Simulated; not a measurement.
Reactions of C$_{2}$H$_{3}$BClF (`C=C(F)BCl`).

Calculated with an electronic-structure code (gas phase, PBE0-D4/def2-TZVP geometries, no zero-point term in ΔE). CCSD(T)/CBS adds triple-zeta CCSD(T) − MP2 to the extrapolated MP2 energy (def2 sets, frozen cores). This one scheme is used for every species. DFT in def2-TZVPP. For Se outer-core shells are correlated without core-valence functions, which leaves a few kJ/mol of doubt a bond. Scalar relativity is left out up to krypton. Each species was taken in one conformer, which may not be the lowest. Close contacts that the SMILES don't draw, and that count in the energies: Cl···Al 2.55 Å in `[CH3][Al]([CH3])[O]BCl`.

```tsv
reaction	MP2/CBS(def2) (kJ/mol)	CCSD/CBS(def2) (kJ/mol)	PBE0-D4 (kJ/mol)	CCSD(T)/CBS(def2) (kJ/mol)
`C=C(F)BCl` + H₂Se → `C=C(F)[SeH]` + `BCl`	69	74	75	73
`C=C(F)BCl` + `N=C=O` → `O=C=NBCl` + `C=CF`	-84	-83	-81	-81
`C=C(F)BCl` + `[CH3][Al]([CH3])[OH]` → `[CH3][Al]([CH3])[O]BCl` + `C=CF`	-140	-138	-137	-139
`C=C(F)BCl` + NH₃ → `NBCl` + `C=CF`	-111	-112	-111	-110
`C=C(F)BCl` + CH₃SH → `C=C(F)SC` + `BCl`	53	59	57	57
`C=C(F)BCl` + `OCC(F)(F)F` → `FC(F)(F)COBCl` + `C=CF`	-109	-110	-104	-109
`C=C(F)BCl` + `CC(=O)O` → `CC(=O)OBCl` + `C=CF`	-77	-80	-71	-78
```

Largest T1 diagnostic: 0.018, for `N=C=O`.

Wall times of runs on species here: PBE0-D4/def2-TZVP vibrational analysis (15 runs), 3.1 s to 4.7 min each. They ran on 2 to 4 threads of various AMD EPYC and Intel Xeon processors (where recorded). Some shared hosts; development build.
